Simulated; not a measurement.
Reactions of CH$_{6}$BNSi, SMILES `N=CB[SiH3]`.

Computed with an electronic-structure code on PBE0-D4/def2-TZVP structures; ΔE is electronic, products minus reactants. CCSD(T)/CBS adds triple-zeta CCSD(T) − MP2 to the extrapolated MP2 energy (def2 sets, frozen cores). This one scheme is used for every species. DFT in def2-TZVPP. Elements past krypton have def2 core potentials. For Ge, I outer-core shells are correlated without core-valence functions, which leaves a few kJ/mol of doubt a bond. Scalar relativity is left out up to krypton. One conformer a species, not always the lowest.

```json
{"reaction": "`N=CB[SiH3]` + `OCO` → `OCOB[SiH3]` + `C=N`", "r2SCAN-D4 (kJ/mol)": "-135", "HF/CBS(def2) (kJ/mol)": "-133", "CCSD/CBS(def2) (kJ/mol)": "-134", "ωB97M-V (kJ/mol)": "-139", "CCSD(T)/CBS(def2) (kJ/mol)": "-135"}
{"reaction": "`N=CB[SiH3]` + `C[SiH2]O` → `C[SiH2]OB[SiH3]` + `C=N`", "r2SCAN-D4 (kJ/mol)": "-136", "HF/CBS(def2) (kJ/mol)": "-144", "CCSD/CBS(def2) (kJ/mol)": "-138", "ωB97M-V (kJ/mol)": "-140", "CCSD(T)/CBS(def2) (kJ/mol)": "-138"}
{"reaction": "`N=CB[SiH3]` → `CN1B[SiH2]1`", "r2SCAN-D4 (kJ/mol)": "-161", "HF/CBS(def2) (kJ/mol)": "-119", "CCSD/CBS(def2) (kJ/mol)": "-150", "ωB97M-V (kJ/mol)": "-159", "CCSD(T)/CBS(def2) (kJ/mol)": "-153"}
{"reaction": "`N=CB[SiH3]` + BH₃ → `BB[SiH3]` + `C=N`", "r2SCAN-D4 (kJ/mol)": "-30", "HF/CBS(def2) (kJ/mol)": "-7", "CCSD/CBS(def2) (kJ/mol)": "-17", "ωB97M-V (kJ/mol)": "-20", "CCSD(T)/CBS(def2) (kJ/mol)": "-17"}
{"reaction": "`N=CB[SiH3]` + `BOCN` → `BBC=N` + `NCO[SiH3]`", "r2SCAN-D4 (kJ/mol)": "42", "HF/CBS(def2) (kJ/mol)": "36", "CCSD/CBS(def2) (kJ/mol)": "46", "ωB97M-V (kJ/mol)": "48", "CCSD(T)/CBS(def2) (kJ/mol)": "50"}
{"reaction": "`N=CB[SiH3]` + `CC[BH][AlH2]` → `CCBB[SiH3]` + `N=[CH][AlH2]`", "r2SCAN-D4 (kJ/mol)": "-31", "HF/CBS(def2) (kJ/mol)": "-24", "CCSD/CBS(def2) (kJ/mol)": "-27", "ωB97M-V (kJ/mol)": "-31", "CCSD(T)/CBS(def2) (kJ/mol)": "-27"}
{"reaction": "`N=CB[SiH3]` + `N[SiH2]I` → `[SiH3][SiH2]I` + `N=CBN`", "r2SCAN-D4 (kJ/mol)": "-117", "HF/CBS(def2) (kJ/mol)": "-103", "CCSD/CBS(def2) (kJ/mol)": "-114", "ωB97M-V (kJ/mol)": "-116", "CCSD(T)/CBS(def2) (kJ/mol)": "-116"}
{"reaction": "`N=CB[SiH3]` + `COCCOC=O` → `COCBC=N` + `O=COC[SiH3]`", "r2SCAN-D4 (kJ/mol)": "-30", "HF/CBS(def2) (kJ/mol)": "-36", "CCSD/CBS(def2) (kJ/mol)": "-34", "ωB97M-V (kJ/mol)": "-38", "CCSD(T)/CBS(def2) (kJ/mol)": "-33"}
{"reaction": "`N=CB[SiH3]` + `C[B](F)[GeH3]` → `CB(F)BC=N` + `[SiH3][GeH3]`", "r2SCAN-D4 (kJ/mol)": "-34", "HF/CBS(def2) (kJ/mol)": "-29", "CCSD/CBS(def2) (kJ/mol)": "-27", "ωB97M-V (kJ/mol)": "-29", "CCSD(T)/CBS(def2) (kJ/mol)": "-27"}
{"reaction": "`N=CB[SiH3]` + `B[Si](C)(N)O` → `C[Si](N)(O)[SiH3]` + `BBC=N`", "r2SCAN-D4 (kJ/mol)": "-51", "HF/CBS(def2) (kJ/mol)": "-30", "CCSD/CBS(def2) (kJ/mol)": "-35", "ωB97M-V (kJ/mol)": "-40", "CCSD(T)/CBS(def2) (kJ/mol)": "-36"}
```

Largest T1 diagnostic: 0.015, for `BBC=N`.

Wall times of runs on species here (4 to 15 atoms): PBE0-D4/def2-TZVPP single point (26 runs), 0.45 to 5.5 s each on 2 to 4 threads, plus one NVIDIA H100 GPU for 2 of the runs; r2SCAN-D4/def2-TZVPP single point (26 runs), 0.9 to 9.5 s each on 2 to 4 threads, plus one NVIDIA H100 GPU for 2 of the runs; B97M-V/def2-TZVPP single point (19 runs), 1.1 to 19 s each on 2 to 4 threads; PBE0-D4/def2-TZVP relaxation (26 runs), 2 s to 2.7 min each on 2 to 4 threads, plus one NVIDIA H100 GPU for 2 of the runs; CCSD(T)/def2-TZVPP single point (26 runs), 0.85 s to 12 min each on 2 to 4 threads, plus one NVIDIA H100 GPU for 2 of the runs; PBE0-D4/def2-TZVP vibrational analysis (19 runs), 3.5 s to 4 min each on 2 to 4 threads. They ran on various AMD EPYC, Arm Neoverse and Intel Xeon processors (where recorded). Some hosts and some GPUs were shared, so the times are rough. The program was a development build.
